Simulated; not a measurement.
Consider the isomerisation: `C=C=[C](F)[SnH3]` → `C[C]1=[C](F)[SnH2]1`.

Calculated with an electronic-structure code (gas phase, PBE0-D4/def2-TZVP geometries, no zero-point term in ΔE). CCSD(T)/CBS adds triple-zeta CCSD(T) − MP2 to the extrapolated MP2 energy (def2 sets, frozen cores). Functionals use def2-TZVPP. B3LYP here is the variant with VWN-RPA as its local correlation; programs differ in this. def2 core potentials past Kr. For Sn outer-core shells are correlated without core-valence functions, which leaves a few kJ/mol of doubt a bond.

(1) Is it downhill or uphill in electronic energy at CCSD(T)/CBS, and by how much? (Estimate.)

(2) What do these levels give: PBE-D4, B3LYP-D4, ωB97X-V, ωB97M-V, PBE, PBE0, B3LYP, MP2/def2-TZVPP, CCSD(T)/def2-TZVPP, MP2/def2-QZVPP, SCS-MP2/def2-QZVPP, CCSD/CBS(def2)? (Best estimate.)

Largest T1 diagnostic among the species: 0.015.

## Answers

(1) Computed: Uphill: ΔE = +7.7 kJ/mol.

(2) The program gave: PBE-D4 7.6, B3LYP-D4 29.0, ωB97X-V 16.9, ωB97M-V 19.8, PBE 8.1, PBE0 6.9, B3LYP 29.8, MP2/def2-TZVPP -3.7, CCSD(T)/def2-TZVPP 12.8, MP2/def2-QZVPP -6.8, SCS-MP2/def2-QZVPP 5.1, CCSD/CBS(def2) 13.8 kJ/mol.

In def2-TZVPP, CCSD(T) changes the Hartree–Fock value by −34.5 kJ/mol (the triples alone add −6.1 kJ/mol) and MP2 changes it by −50.9 kJ/mol.

Wall times of runs on species here (10 atoms): PBE-D4/def2-TZVPP single point (2 runs), 1.1 to 2.7 s each; B3LYP-D4/def2-TZVPP single point (2 runs), 2.4 to 5 s each; MP2/def2-QZVPP single point (2 runs), 9 to 23 s each; CCSD(T)/def2-TZVPP single point (2 runs), 67 s to 4 min each. They ran on 4 threads of AMD EPYC 9R45 or Arm Neoverse V1. The hosts were shared, so the times are rough. The program was a development build.
